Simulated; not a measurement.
Consider the isomerisation: `C1C[SiH2][SiH2]1` → `C=C([SiH3])[SiH3]`.

Isolated molecules relaxed with PBE0-D4/def2-TZVP; ΔE leaves out vibrations. CCSD(T)/CBS adds triple-zeta CCSD(T) − MP2 to the extrapolated MP2 energy (def2 sets, frozen cores). DFT in def2-TZVPP.

CCSD(T)/CBS gives +6.5 kcal/mol.

Q: Another level gave +5.7 kcal/mol. Which?
A. r2SCAN-D4/def2-TZVPP
B. HF/def2-TZVPP
C. PBE0/def2-TZVPP
D. CCSD/def2-TZVPP

A: D. CCSD/def2-TZVPP 5.7, PBE0 12.6, HF/def2-TZVPP -1.9, r2SCAN-D4 9.3 kcal/mol.

Largest T1 diagnostic among the species: 0.012.

From PBE to PBE0 (25 % exact exchange), in def2-TZVPP and without D4, ΔE moves by +1.0 kcal/mol. In def2-TZVPP, CCSD(T) changes the Hartree–Fock value by +7.9 kcal/mol (the triples alone add +0.3 kcal/mol) and MP2 changes it by +9.2 kcal/mol.

CCSD(T)/CBS has its own doubt, a few kJ/mol and more with outer-core shells, so smaller differences from it don't rank the levels.

Wall-clock times of runs on species here (12 atoms): PBE0-D4/def2-TZVPP single point (2 runs), 2.7 to 3 s each; PBE0-D4/def2-TZVP vibrational analysis, 2.7 min. They ran on 4 threads of AMD EPYC 7R13 or Arm Neoverse V2. The hosts were shared, so the times are rough. The program was a development build.
